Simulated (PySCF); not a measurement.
Labels have come off several samples. The candidates:

A. `FC[SiH2]O[SiH2][SiH3]`
B. `C(=N/[H])/C=O`
C. `C=CCN(N=C)C(C)(C)C`

Spectrum 1. ¹H NMR (300 MHz, computed): δ 5.89 (m, 1H), 5.79 (d, 1H), 5.60 (d, 1H), 5.47 (m, 1H), 5.36 (m, 1H), 3.85 (d, 2H), 1.29 (s, 9H). ¹³C{¹H} NMR (computed): δ 139.6 (CH), 122.9 (CH2), 110.3 (CH2), 59.6 (C), 47.9 (CH2), 29.6 (CH3).

Spectrum 2. ¹H NMR (300 MHz, computed): δ 13.09 (br s, 1H), 9.24 (d, J = 8.3 Hz, 1H), 8.05 (d, J = 8.3 Hz, 1H). ¹³C{¹H} NMR (computed): δ 193.1 (CH), 172.9 (CH).

Spectrum 3. ¹H NMR (300 MHz, computed): δ 5.72 (q, 2H), 5.06 (m, 2H), 4.87 (m, 2H), 3.47 (t, 3H). ¹³C{¹H} NMR (computed): δ 80.7 (CH2).

Equivalent nuclei averaged, one conformer, non-relativistic Hamiltonian, isolated molecule. Structure optimised with GFN2-xTB; GIAO PBE0/pcSseg-1 shieldings; B3LYP/pcJ-1 coupling constants; PySCF.

Referencing at the same level of theory: ¹H, ¹³C vs TMS. Multiplet labels drop J under 1 Hz and among equivalent protons, and merge close values. Unscaled 3J(H,H) run several per cent high. Splittings of carbon signals by F and P are missing where no couplings were computed. Where no couplings were computed, multiplicities follow the n + 1 count of equivalent neighbours, and m marks all less simple cases (inequivalent or close neighbours, rings, F or P nearby). Shifts are as computed. Against solution values, carbons near 30 ppm lie about +3 ppm off and those near 130 ppm about +5 ppm. Of 1211 compounds with measured shifts, 218 miss one by over three times the rms of a fit or turn the order of signals round; such compounds aren't used in these exercises. OH and NH positions are gas-phase values without hydrogen bonding to other molecules.

Q: Match each spectrum to its structure.

A: 1–C, 2–B, 3–A.

- Spectrum 1 (C): 6 ¹³C signals; δC 139.6 is an alkene CH; δC 122.9 is a terminal =CH2 carbon.
- Spectrum 2 (B): 2 ¹³C signals; δC 193.1 is an aldehyde carbonyl carbon; δH 13.09 is the hydrogen on an imine nitrogen.
- Spectrum 3 (A): a single ¹³C signal, at 80.7 ppm (sp3 CH2 bonded to F and Si); δH 4.87 is the hydrogen on an sp3 CH2 bonded to F and Si; δH 5.72 is the hydrogen on a silicon bonded to O, Si.

Wall times: B3LYP/pcJ-1 indirect spin-spin coupling (7 atoms), 7 s; PBE0/pcSseg-1 NMR shielding (3 runs, 7 to 26 atoms), 3.2 to 63 s each. They ran on one thread of Arm Neoverse V1 (where recorded). Each time covers all that its run computed. Some hosts were shared with other jobs.
